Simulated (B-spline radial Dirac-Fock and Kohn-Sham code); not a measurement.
## Subshell cross sections of Fl, photon energy 79.9 eV

System: the free flerovium atom, configuration 1s2 2s2 2p6 3s2 3p6 3d10 4s2 4p6 4d10 4f14 5s2 5p6 5d10 5f14 6s2 6p6 6d10 7s2 7p2 (predicted ground configuration).

The computed values come from a radial B-spline solver: independent-particle photoionisation in a Dirac-Hartree-Slater potential with a Latter tail, all multipoles, thresholds from Dirac-Fock ΔSCF. The asymmetry parameter β is from the dipole term alone. Kinetic energies are from the vacuum level. Open shells are spread statistically over j, without multiplet splitting.

The last column is dσ/dΩ = σ/(4π) · [1 + β P₂(cos θ)] at θ = 0° from the polarisation vector of linearly polarised light.

```csv
subshell,electrons,binding (eV),kinetic (eV),σ (kb),β,dσ/dΩ (kb/sr)
P3 (6p3/2),4,78.25,1.65,2050,0.32,215
P4 (6d3/2),4,23.42,56.48,2730,0.97,429
P5 (6d5/2),6,19.32,60.58,2880,1.58,592
Q1 (7s),2,18.47,61.43,151,-0.13,10.4
Q2 (7p1/2),0.67,9.33,70.57,117,1.81,26.2
Q3 (7p3/2),1.33,4.67,75.23,20.8,1.19,3.62
```

Branching ratios of the spin-orbit partners (statistical value in brackets): 6d 1.06 (1.50), 7p 0.18 (2.00).

At such low photon energies correlation between channels can change these cross sections by tens of per cent.

Run: 7.8 s of CPU time on 1 thread of Intel(R) Xeon(R) 6975P-C (shared host), peak memory 0.52 GiB.
